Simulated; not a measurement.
`COB(O)S` + HCl → `COB(O)Cl` + H₂S  (ligand exchange at a B–S bond)

Program: an electronic-structure code. Geometries: PBE0-D4/def2-TZVP. ΔE: electronic, gas phase. CBS: def2 TZ/QZ extrapolation, frozen cores. Functionals use def2-TZVPP. Each species was taken in one conformer, which may not be the lowest.

`COB(O)S`:

Cartesian coordinates in Å:
```
C 1.094 -0.376 -1.108
O 0.834 0.125 0.186
B -0.426 0.244 0.676
O -0.611 0.734 1.932
S -1.877 -0.242 -0.321
H 0.630 0.253 -1.874
H 0.723 -1.399 -1.216
H 2.174 -0.374 -1.254
H 0.227 0.952 2.350
H -2.767 0.083 0.629
```

HCl:

```xyz
2

Cl    0.546    0.125   -0.308
H    -0.546   -0.125    0.308
```

`COB(O)Cl`:

Cartesian coordinates in Å:
```
C 0.155 -1.223 0.589
O 0.142 -0.296 -0.480
B -0.155 1.012 -0.330
O -0.149 1.845 -1.396
Cl -0.563 1.705 1.247
H 0.428 -2.192 0.172
H -0.829 -1.295 1.057
H 0.887 -0.936 1.347
H 0.083 1.381 -2.206
```

H₂S:

Z-matrix (Å, degrees):
```
S
H 1 1.341
H 1 1.341 2 92.3
```

(1) Is it downhill or uphill in electronic energy at CCSD(T)/CBS, and by how much? (An estimate is asked.)

(2) What do these levels give: r2SCAN-D4, PBE0-D4, ωB97M-V, PBE0, MP2/def2-TZVPP, HF/def2-QZVPP? (An estimate is asked.)

Largest T1 diagnostic among the species: 0.012.

Results:

(1) The calculation gave: Downhill: ΔE = -23.3 kJ/mol.

(2) The calculation gave: r2SCAN-D4 -23.4, PBE0-D4 -21.9, ωB97M-V -25.7, PBE0 -23.2, MP2/def2-TZVPP -23.1, HF/def2-QZVPP -33.0 kJ/mol.

In def2-TZVPP, CCSD(T) changes the Hartree–Fock value by +9.4 kJ/mol (the triples alone add +1.4 kJ/mol) and MP2 changes it by +9.5 kJ/mol.

Wall times of runs on species here (2 to 10 atoms): B97M-V/def2-TZVPP single point (2 runs), 0.55 to 0.7 s each on 2 threads; PBE0-D4/def2-TZVPP single point (4 runs), 0.2 to 4.3 s each on 2 threads; wB97M-V/def2-TZVPP single point (4 runs), 0.7 to 18 s each on 2 threads; CCSD(T)/def2-QZVPP single point (4 runs), 0.95 to 25 s each on 2 threads, plus one NVIDIA H100 GPU for 2 of the runs. The processor was AMD EPYC 7R13 (where recorded). Some hosts and some GPUs were shared, and the program was a development build.
